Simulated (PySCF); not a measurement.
**UHF on Rn (radon, neutral)**

Configuration: [Xe] 4f14 5d10 6s1 6p6 7p1, 6s spin antiparallel (an excited configuration). Computed with PySCF 2.14 in aug-cc-pVQZ-PP with one added diffuse shell each of s, p, d, f, g type with ECP60MDF (8s8p6d4f3g, 117 functions), with a scalar-relativistic core potential.

- Total energy: -286.595952 hartree
- One-electron energy: -492.0815 hartree
- Hartree (Coulomb) energy: 224.6143 hartree
- Exchange energy: -19.1287 hartree
- ⟨S²⟩: 1.0147
- ⟨L²⟩: 2.001
- Sum of ⟨r⟩: 42.55 bohr
- Sum of ⟨r²⟩: 148.2 bohr²
- Traceless quadrupole moment −½Σ⟨3z² − r²⟩ along its main axis: -34.8 e·bohr²

| shell | electrons | mean orbital energy (hartree) | spread (hartree) | rms radius, mean of both spins (bohr) |
| --- | --- | --- | --- | --- |
| 5s β | 1 | -8.62988 | 0 | 0.830 |
| 5s α | 1 | -8.60408 | 0 | 0.830 |
| 5p β | 3 | -5.83838 | 0.00114 | 0.931 |
| 5p α | 3 | -5.82423 | 0.00035 | 0.931 |
| 5d β | 5 | -2.38488 | 0.00139 | 1.15 |
| 5d α | 5 | -2.36494 | 0.00083 | 1.15 |
| 6s β | 1 | -1.35674 | 0 | 1.97 |
| 6p β | 3 | -0.66750 | 0.00411 | 2.50 |
| 6p α | 3 | -0.56684 | 0.00003 | 2.50 |
| 7p α | 1 | -0.07981 | 0 | 9.34 |

Energies and moments cover only the electrons outside the core potential. Spin-orbit coupling, absent here, splits the open shell strongly. The outer electron is Rydberg-like, and this basis confines it to a smaller radius and binds it less than a complete one would. With the s spin flipped the determinant is a mixture of two multiplicities, not a spectroscopic state.
